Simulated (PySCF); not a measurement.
C$_{7}$H$_{7}$, charge +1, singlet, geometry from GFN2-xTB (a state made from the parent by changing its charge); PySCF with DF-B3LYP/def2-SVP.

Input for PySCF:
```python
from pyscf import gto, scf, dft

mol = gto.Mole()
mol.atom = '''
    C     2.457249    0.072470    0.299112
    C     0.996504   -0.021051    0.114334
    C     0.167548   -1.040430   -0.053531
    C    -1.110230   -1.333320   -0.225601
    C    -1.880589   -0.151446   -0.234111
    C    -1.232850    1.059815   -0.072581
    C     0.130448    1.123223    0.092565
    H     2.737652   -0.388496    1.247112
    H     2.968290   -0.468599   -0.496905
    H     2.792294    1.105323    0.299631
    H    -1.556253   -2.305613   -0.346389
    H    -2.947932   -0.240899   -0.367050
    H    -1.807667    1.976018   -0.076623
    H     0.645137    2.066696    0.219105
'''
mol.basis = 'def2-svp'
mol.charge = 1
mol.spin = 0
mol.verbose = 4
mol.build()

mf = dft.RKS(mol)
mf.xc = 'b3lyp'
mf.small_rho_cutoff = 0
mf = mf.density_fit(auxbasis='def2-universal-jkfit')
mf.kernel()
```

It wrote (shortened):

```
PySCF version 2.14.0

[INPUT] verbose = 4
[INPUT] num. atoms = 14
[INPUT] num. electrons = 48
[INPUT] charge = 1
[INPUT] spin (= nelec alpha-beta = 2S) = 0
[INPUT] symmetry False subgroup None
[INPUT] Mole.unit = angstrom
[INPUT] Symbol           X                Y                Z      unit          X                Y                Z       unit  Magmom
[INPUT]  1 C      2.457249000000   0.072470000000   0.299112000000 AA    4.643527629861   0.136948452247   0.565239760571 Bohr   0.0
[INPUT]  2 C      0.996504000000  -0.021051000000   0.114334000000 AA    1.883119642034  -0.039780624648   0.216059946726 Bohr   0.0
[INPUT]  3 C      0.167548000000  -1.040430000000  -0.053531000000 AA    0.316619832719  -1.966127751781  -0.101158929174 Bohr   0.0
[INPUT]  4 C     -1.110230000000  -1.333320000000  -0.225601000000 AA   -2.098030635276  -2.519609636405  -0.426324103428 Bohr   0.0
[INPUT]  5 C     -1.880589000000  -0.151446000000  -0.234111000000 AA   -3.553798162870  -0.286191462661  -0.442405672748 Bohr   0.0
[INPUT]  6 C     -1.232850000000   1.059815000000  -0.072581000000 AA   -2.329748852670   2.002760092706  -0.137158211847 Bohr   0.0
[INPUT]  7 C      0.130448000000   1.123223000000   0.092565000000 AA    0.246510993497   2.122583846812   0.174922498720 Bohr   0.0
[INPUT]  8 H      2.737652000000  -0.388496000000   1.247112000000 AA    5.173412504368  -0.734151040489   2.356700126659 Bohr   0.0
[INPUT]  9 H      2.968290000000  -0.468599000000  -0.496905000000 AA    5.609255158285  -0.885523772245  -0.939014359927 Bohr   0.0
[INPUT] 10 H      2.792294000000   1.105323000000   0.299631000000 AA    5.276670919266   2.088757749183   0.566220528430 Bohr   0.0
[INPUT] 11 H     -1.556253000000  -2.305613000000  -0.346389000000 AA   -2.940891950533  -4.356977119237  -0.654580342562 Bohr   0.0
[INPUT] 12 H     -2.947932000000  -0.240899000000  -0.367050000000 AA   -5.570784113841  -0.455233133682  -0.693623974022 Bohr   0.0
[INPUT] 13 H     -1.807667000000   1.976018000000  -0.076623000000 AA   -3.415995554414   3.734132837211  -0.144796484843 Bohr   0.0
[INPUT] 14 H      0.645137000000   2.066696000000   0.219105000000 AA    1.219132242824   3.905489422734   0.414048442523 Bohr   0.0

nuclear repulsion = 261.370219445173
number of shells = 63
number of NR pGTOs = 217
number of NR cGTOs = 133
basis = def2-svp
ecp = {}

******** <class 'pyscf.df.df_jk.DFRKS'> ********
method = DFRKS
initial guess = minao
damping factor = 0
level_shift factor = 0
DIIS = <class 'pyscf.scf.diis.CDIIS'>
diis_start_cycle = 1
diis_space = 8
diis_damp = 0
SCF conv_tol = 1e-09
SCF conv_tol_grad = None
SCF max_cycles = 50
direct_scf = False
XC library pyscf.dft.libxc version 7.1.2
    S. Lehtola, C. Steigemann, M. J. T. Oliveira, and M. A. L. Marques,  SoftwareX 7, 1–5 (2018)
XC functionals = b3lyp
    P. J. Stephens, F. J. Devlin, C. F. Chabalowski, and M. J. Frisch,  J. Phys. Chem. 98, 11623 (1994)
radial grids:
    Treutler-Ahlrichs [JCP 102, 346 (1995); DOI:10.1063/1.469408] (M4) radial grids

becke partition: Becke, JCP 88, 2547 (1988); DOI:10.1063/1.454033
pruning grids: <function nwchem_prune>
grids dens level: 3
symmetrized grids: False
atomic radii adjust function: <function treutler_atomic_radii_adjust>
small_rho_cutoff = 0
Set gradient conv threshold to 3.16228e-05
Initial guess from minao.
tot grids = 167488
******** <class 'pyscf.df.df.DF'> ********
auxbasis = def2-universal-jkfit
init E= -271.774308491271
  HOMO = -0.297059175777608  LUMO = -0.187314302361686  gap/eV = 2.98631
cycle= 1 E= -270.333673757271  delta_E= 1.44  |g|= 0.414  |ddm|= 4.74
  HOMO = -0.467186762778138  LUMO = -0.426984863667427  gap/eV = 1.09395
cycle= 2 E= -270.145234819516  delta_E= 0.188  |g|= 0.917  |ddm|= 1.43
  HOMO = -0.46937279079194  LUMO = -0.353226270176263  gap/eV = 3.16051
cycle= 3 E= -270.383544402088  delta_E= -0.238  |g|= 0.0924  |ddm|= 0.955
  HOMO = -0.470707754946393  LUMO = -0.358928408343075  gap/eV = 3.04167
cycle= 4 E= -270.385228452283  delta_E= -0.00168  |g|= 0.0499  |ddm|= 0.141
  HOMO = -0.470692065301126  LUMO = -0.356224392697761  gap/eV = 3.11482
cycle= 5 E= -270.385881064419  delta_E= -0.000653  |g|= 0.0136  |ddm|= 0.0553
  HOMO = -0.470007735068419  LUMO = -0.355159372040565  gap/eV = 3.12518
cycle= 6 E= -270.385927107968  delta_E= -4.6e-05  |g|= 0.00401  |ddm|= 0.017
  HOMO = -0.469904054761578  LUMO = -0.355086740566996  gap/eV = 3.12434
cycle= 7 E= -270.385930875663  delta_E= -3.77e-06  |g|= 0.0018  |ddm|= 0.0058
  HOMO = -0.46993802658249  LUMO = -0.355168970298031  gap/eV = 3.12303
cycle= 8 E= -270.385931780398  delta_E= -9.05e-07  |g|= 0.000366  |ddm|= 0.00193
  HOMO = -0.469970149884809  LUMO = -0.355192542740408  gap/eV = 3.12326
cycle= 9 E= -270.385931815872  delta_E= -3.55e-08  |g|= 0.00015  |ddm|= 0.000509
  HOMO = -0.469956528947414  LUMO = -0.355185322684932  gap/eV = 3.12308
cycle= 10 E= -270.385931821653  delta_E= -5.78e-09  |g|= 2.9e-05  |ddm|= 0.000196
  HOMO = -0.469955484136446  LUMO = -0.355185143192351  gap/eV = 3.12306
cycle= 11 E= -270.385931821772  delta_E= -1.19e-10  |g|= 2.29e-05  |ddm|= 5.37e-05
  HOMO = -0.469957412149673  LUMO = -0.355183222553998  gap/eV = 3.12316
Extra cycle  E= -270.385931821547  delta_E= 2.25e-10  |g|= 3.58e-05  |ddm|= 6.04e-05
converged SCF energy = -270.385931821547
```
